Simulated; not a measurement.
C3H9PSi (`P[SiH2]C1CC1`). The species carries charge 0 and has multiplicity 1.

Z-matrix (Å, degrees):
```
Si
C 1 1.853
P 1 2.256 2 115.1
H 1 1.491 2 107.7 3 119.6
H 1 1.489 2 111.4 3 -121.5
C 2 1.509 1 119.9 3 -152.0
C 2 1.508 1 119.5 3 -82.8
H 2 1.086 1 116.0 3 62.2
H 3 1.422 1 93.4 2 -50.3
H 3 1.422 1 93.5 2 43.3
H 6 1.084 2 118.2 1 0.6
H 6 1.083 2 117.5 1 -142.9
H 7 1.084 2 118.2 1 -1.2
H 7 1.083 2 117.6 1 142.3
```

What are the harmonic wavenumbers in cm⁻¹ at PBE0-D4/def2-TZVP (finite differences of forces, unscaled)? (Best estimate.)

The program gave: 59, 111, 139, 232, 266, 430, 455, 597, 637, 696, 790, 807, 824, 850, 904, 930, 947, 1037, 1063, 1085, 1090, 1126, 1195, 1228, 1317, 1468, 1504, 2199, 2208, 2398, 2408, 3141, 3146, 3157, 3220, 3235.

Is this a minimum?

Yes, all 36 modes are real.

Give the ideal-gas thermochemistry at 298.15 K and 1 bar (rigid rotor, harmonic oscillator; point group C1, symmetry number 1).

Zero-point energy 280.5 kJ/mol; H(298) − E = 302.9 kJ/mol; entropy 359.1 J/(mol·K), of which translation 166.8, rotation 115.1, vibration 77.3; G(298) − E = 195.9 kJ/mol. Modes under 100 cm⁻¹ are hindered rotations or soft bends, so the harmonic entropy is rough.

Wall-clock times of runs on this molecule (14 atoms): PBE0-D4/def2-TZVP relaxation, 53 s; PBE0-D4/def2-TZVP vibrational analysis, 4.5 min. They ran on 4 threads of Arm Neoverse V1. The hosts were shared with other jobs. The program was a development build.
